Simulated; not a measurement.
Results of a calculation; reference values are marked as such.
The rutherfordium ion Rf4+, 100 electrons, occupied as [Rn] 5f13.75 6f0.25 (fractional occupations, a model configuration).

Code: a radial shooting solver on a logarithmic mesh with Libxc functionals. Model: scalar-relativistic Kohn-Sham, PBE, spin-unpolarised, spherical densities, finite nucleus; Fermi nuclear charge, rms radius 5.95 fm (estimated from 0.836 A^(1/3) + 0.57 fm).

Energy parts (Ry):
total: -76915.4808
kinetic: 96198.5517
electron-nucleus: -199683.4626
Hartree: 27752.0884
exchange-correlation: -1182.6584

Orbitals (lengths in bohr, moments of r in powers of bohr):
orbital   occ.  eigenvalue (Ry)      <r>
1s           2        -11589.81  0.01124
2s           2        -2280.023  0.04712
2p           6        -1797.351  0.04576
3s           2        -599.7647   0.1222
3p           6        -469.3203   0.1295
3d          10        -377.1566   0.1187
4s           2        -165.6833   0.2615
4p           6        -123.3107   0.2875
4d          10        -88.17898   0.2969
4f          14        -53.58507   0.2850
5s           2        -41.57061   0.5253
5p           6        -27.81342   0.5997
5d          10        -15.53683   0.6877
6s           2         -8.70208    1.133
6p           6         -5.40475    1.415
5f       13.75         -4.33581   0.9237
6d           0         -2.75188    2.005
7s           0         -2.73429    2.573
7p           0         -1.99937    3.219
6f        0.25         -1.25025    3.766

The highest occupied level is 6f at -17.011 eV. The configuration is held as typed, so some empty levels lie below it. The density falls to 0.001 e/bohr^3 at r = 3.26 bohr.

The run behind this needed 0.22 s (wall time) on one thread (processor not recorded).
